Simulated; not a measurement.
# Cost against result

Saddle point of C2H8BNO, singlet (C₂H₈BNO ([CH3][N]([CH3])[BH][OH]) → BHO ([BH][O]) + C₂H₇N (CNC) (still joined by a long B–N bond); bonds formed: N2–H6; bonds broken: O5–H6; bonds weakened to dative contacts: B1–N2), PBE0-D4/def2-TZVP structure:

```
atom    x (Å)    y (Å)    z (Å)
  B1  -0.9041   0.6640   1.1269
  N2   0.1543   0.1099   0.1179
  C3   0.4255  -1.3186   0.1687
  C4   0.1082   0.6362  -1.2377
  O5  -0.1531   1.3639   1.9303
  H6   0.6463   0.8526   1.0392
  H7  -2.0776   0.4348   1.0731
  H8  -0.3576  -1.8916  -0.3396
  H9   1.3823  -1.5399  -0.3120
 H10   0.4771  -1.6457   1.2086
 H11  -0.6917   0.1670  -1.8208
 H12   1.0585   0.4548  -1.7470
 H13  -0.0681   1.7127  -1.2077
```

Barriers are electronic and count from the start structure reached by relaxing down the imaginary mode.

Program: an electronic-structure code. Basis: as named in each row. Cores are frozen in the correlated methods. B3LYP uses VWN-RPA correlation. Extrapolation: Hartree–Fock as exp(−7.88 √X), correlation as X^−2.97.

Times are rough, for one single point on 8 threads of a shared host (Intel Xeon Platinum 8488C).

The estimate by CCSD(T) at an estimated basis limit (MP2 extrapolated from triple and quadruple zeta, plus CCSD(T) − MP2 in triple zeta) is 194.0 kJ/mol.

| method | basis | time (s) | barrier (kJ/mol) | method less estimate |
| --- | --- | --- | --- | --- |
| HF | STO-3G | under 1 | 299.6 | 105.5 |
| PBE-D4 | STO-3G | under 1 | 146.6 | -47.4 |
| SPW92 | def2-SVP | under 1 | 159.2 | -34.8 |
| B3LYP-D4 | 6-31G | under 1 | 197.3 | 3.3 |
| PBE-D4 | def2-SVP | under 1 | 165.0 | -29.0 |
| PBE0-D4 | def2-SVP | under 1 | 184.2 | -9.8 |
| SPW92 | def2-TZVPP | 1 | 167.0 | -27.0 |
| PBE-D4 | def2-TZVPP | 1 | 172.1 | -21.9 |
| BLYP-D4 | def2-TZVPP | 2 | 180.0 | -14.0 |
| B3LYP-D4 | def2-TZVPP | 2 | 194.4 | 0.4 |
| PBE0-D4 | def2-TZVPP | 2 | 190.1 | -3.9 |
| BHLYP-D4 | def2-TZVPP | 2 | 215.8 | 21.8 |
| wB97M-V | def2-SVP | 2 | 186.9 | -7.1 |
| CAM-B3LYP-D4 | def2-TZVPP | 2 | 197.8 | 3.8 |
| r2SCAN-D4 | def2-TZVPP | 2 | 185.0 | -9.0 |
| r2SCAN0-D4 | def2-TZVPP | 3 | 197.9 | 3.8 |
| CCSD(T) | def2-SVP | 4 | 188.6 | -5.4 |
| RPA on PBE | def2-TZVPP | 4 | 186.0 | -8.1 |
| B2PLYP | def2-TZVPP | 4 | 192.8 | -1.3 |
| PBE-QIDH | def2-TZVPP | 4 | 196.0 | 2.0 |
| wB97X-V | def2-TZVPP | 4 | 194.7 | 0.7 |
| wB97M-V | def2-TZVPP | 5 | 193.6 | -0.4 |
| B97M-V | def2-TZVPP | 5 | 201.4 | 7.4 |
| MP2 | def2-QZVPP | 18 | 185.7 | -8.3 |
| CCSD(T) | def2-TZVPP | 87 | 193.1 | -0.9 |

All methods are single points on the PBE0-D4 structures.

T1 diagnostic: at most 0.015.

Labels in which every atom is bracketed show which atoms are joined, not bond orders.
